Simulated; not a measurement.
Question: These are the eigenvalues of the occupied orbitals of an atom or ion with whole-number occupations (eV). Method: scalar-relativistic Kohn-Sham, SCAN, spin-polarised, spherical densities, finite nucleus; meta-GGA in the generalised Kohn-Sham scheme; Fermi nuclear charge, rms radius of each element as measured or else 0.836 A^(1/3) + 0.57 fm; computed with a radial shooting solver on a logarithmic mesh with Libxc functionals.

orbital  eigenvalue
1s up     -110184.9
1s down   -110184.8
2s up     -20591.56
2s down   -20591.48
2p up     -17263.18
2p down   -17263.10
3s up     -5289.324
3s down   -5289.277
3p up     -4355.695
3p down   -4355.639
3d up     -3513.659
3d down   -3513.585
4s up     -1449.669
4s down   -1449.615
4p up     -1143.017
4p down   -1142.965
4d up     -822.8921
4d down   -822.8004
4f up     -481.5049
4f down   -481.3682
5s down   -433.7698
5s up     -433.7422
5p down   -339.7535
5p up     -339.7530
5d up     -236.0795
5d down   -235.6500
6s up     -177.6576

Which element is it, and in what charge state? The configuration may be excited. Open shells, if any, are filled with parallel spins first.

Answer: Z = 90, thorium, charge +11: Th11+ in [Xe] 4f14 5d10 6s1. The list shows which subshells hold electrons but not how many an open one holds; the 1s level, -4049.2 hartree, gives Z - s = 90.0 by -(Z - s)^2/2, which with screening and relativity narrows Z to a few neighbours, and the depths of the outer levels then fix element, charge and occupations together.

Run time: the run behind this took 0.33 s of wall time on one thread (processor not recorded).
